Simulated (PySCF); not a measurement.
B(H)3(CO) cation (CH3BO), SMILES B.[O+]#[C-] (of its parts, which are bonded in the computed structure), charge +1, multiplicity 2.

Geometry optimised at ωB97X-D3(BJ)/def2-TZVP. The geometry has at least one imaginary mode, so it is a saddle point at that level. The multiplicity is an assumed one; other spin states were not compared. The isomer is the one that the SMILES or the coordinates give; other isomers of the formula were not compared.

Calculation: PBE/def2-TZVPD (PySCF).

Gas-phase values at a fixed geometry.

```json
{
  "total_energy": "-139.45118 hartree",
  "point_group": "Cs",
  "α spin, highest occupied and lowest empty level": "-14.66 and -9.77 eV",
  "β spin, highest occupied and lowest empty level": "-16.26 and -13.13 eV",
  "dipole_moment_about_the_centre_of_nuclear_charge": "3.59 D",
  "mean_static_polarisability": "28.8 bohr³ (4.28 Å³)",
  "polarisability_principal_values": "21.5, 24.9, 40.1 bohr³",
  "⟨S²⟩": "0.754 (pure state 0.75)"
}
```
